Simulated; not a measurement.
Polarisability of neutral curium, [Rn] 5f7 6d1 7s2, at imaginary frequency. All-electron calculation, scalar-relativistic Kohn-Sham, LB94 model potential, spin-polarised, spherical densities, finite nucleus; open shells are filled with parallel spins first (spin-orbit coupling, left out, can overturn this in heavy ions); Fermi nuclear charge, rms radius 5.8153 fm. Program: a radial shooting solver on a logarithmic mesh with Libxc functionals. Response by self-consistent Sternheimer equations with the Hartree and adiabatic LDA kernel, the relativistic mass of each level held fixed and spin-orbit coupling left out.

w (hartree),alpha1(iw) (bohr^3)
0.00266,93.89
0.0143,93.22
0.0360,89.71
0.0697,80.46
0.118,65.02
0.186,47.18
0.280,31.74
0.413,20.64
0.605,13.33
0.892,8.555
1.35,5.294
2.12,3.003
3.59,1.464
6.94,0.5434
17.5,0.1197

Static values: alpha1 = 93.92 bohr^3 (13.92 angstrom^3; uncoupled 174.2). C6 = 1320, triple-dipole C9 = 85680 atomic units. One-pole (London) frequency 4 C6 / (3 alpha1^2) = 0.200 hartree, against 0.234 for minus the highest occupied eigenvalue. Recommended static value: 144 bohr^3 (Schwerdtfeger and Nagle, 2023 table).

Run time: the calculation behind this needed 2.1 s (wall time) on one thread (processor not recorded).
